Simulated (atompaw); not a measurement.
# What one change does to a pseudopotential (radium, PAW (atompaw))

radium, PAW, made with atompaw 4.2.0.5 (PBE, scalar-relativistic). Core [Xe] 4f14 5d10, reference 6s2 6p6 6d0 7s1.5 7p0 (charge +0.5). Waves: 6s (bound): rc 2.85 bohr; 7s (bound): rc 3.00 bohr; 6p (bound): rc 3.00 bohr; 7p (bound, empty): rc 3.00 bohr; 6d (bound, empty): rc 3.00 bohr; 6d channel at 0.7 Ry: rc 3.00 bohr. Local part: bessel scheme, radius 2.05 bohr. Core correction: smooth core density matched at 2.75 bohr. Augmentation charge: besselshape compensation charge, radius 2.60 bohr; PAW radius 3.00 bohr; waves and projectors: custom rrkj gramschmidtortho.

All-electron outer shells of the reference configuration (PBE, scalar-relativistic, ld1.x):

| shell | level (eV) | outermost node (bohr) | outermost maximum (bohr) |
| --- | --- | --- | --- |
| 5d | -71.93 | 0.46 | 0.88 |
| 6s | -37.68 | 0.86 | 1.53 |
| 6p | -19.26 | 0.98 | 1.84 |
| 7s | -5.42 | 1.99 | 3.95 |
| 6d | -3.61 | 1.22 | 2.92 |
| 7p | -2.75 | 2.54 | 5.33 |

Change: all radii scaled by about 0.75 (s 2.16, p 2.26, d 2.26 bohr); local potential bessel scheme, radius 1.54 bohr; augmentation besselshape compensation charge, radius 1.96 bohr; PAW radius 2.26 bohr; waves and projectors: custom rrkj gramschmidtortho; core correction smooth core density matched at 2.08 bohr.

Cutoffs: the cutoffs (Ry, on a coarse ladder) from which the occupation-weighted sum of valence levels, in a spherical-Bessel basis at the reference potential, stays within 10 and 1 mRy of its value at 400 Ry; they do not see the model core or the augmentation charge, which bear on the density cutoff.

Question: What does the change do?

Answer: The potential gets harder (10 Ry and 15 Ry → 15 Ry and 18 Ry); neither file shows a bound ghost. A smaller radius makes the pseudo-wave follow the all-electron one further in, where it bends more sharply, so more plane waves are needed.

| quantity | base | changed |
| --- | --- | --- |
| cutoff, loose | 10 Ry | 15 Ry |
| cutoff, tight | 15 Ry | 18 Ry |
| loose cutoff by channel (10 mRy a level) | s 8 Ry, p 6 Ry | s 8 Ry, p 10 Ry |
| bound ghosts | none | none |
| lowest overlap eigenvalue by channel | s 0.07, p 0.08, d 0.82 | s 0.21, p 0.46, d 0.70 |

 The cutoffs see the waves, projectors and local potential, not the compensation charge or the core.

Of two timed runs behind this, the shorter needed 46 s of wall time and the longer 50 s, on one thread (processor not recorded).
